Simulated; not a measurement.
Species: Am XI. Configuration: [Hg] 5f3 6p2. Calculated with a radial shooting solver on a logarithmic mesh with Libxc functionals: non-relativistic Kohn-Sham, PBE, spin-polarised, spherical densities, point nucleus; open shells are filled with parallel spins first (spin-orbit coupling, left out, can overturn this in heavy ions); relativity is left out, which matters for an element this heavy.

Radial electron density D(r) = 4 pi r^2 rho(r):

r (bohr)  D(r) (e/bohr)   spin D(r)
0.000816          4.440  -0.0000163
0.001088          7.500  -0.0000261
0.001452          12.45  -0.0000391
0.001936          20.21  -0.0000502
0.002582          31.80  -0.0000390
0.003444          48.05   0.0000597
0.004593          68.82    0.000430
0.006127          91.88     0.00154
0.008171          112.1     0.00446
0.0109            122.9      0.0113
0.01454           121.1      0.0251
0.01939           114.9      0.0478
0.02586           122.7      0.0734
0.03449           152.0      0.0794
0.046             176.9      0.0422
0.06185           167.0     0.00444
0.08249           152.8       0.112
0.11              170.3       0.395
0.1467            160.5       0.685
0.1957            118.3        1.06
0.261             127.0        1.18
0.3482            112.7       0.224
0.4643            54.99       0.468
0.6193            42.03        2.79
0.826             33.66        3.73
1.102             15.28        3.91
1.469             6.600        3.23
1.96              1.903        1.12
2.614            0.1818       0.119
3.486          0.003716     0.00269

D(r) has 5 maxima, at r = 0.0120, 0.0490, 0.122, 0.287, 0.639 bohr, and minima at 0.0202, 0.0805, 0.212, 0.590 bohr, inside which lie 1.90, 11.39, 30.95, 62.95 electrons.

Run time: the calculation behind this took 0.26 s of wall time on one thread (processor not recorded).
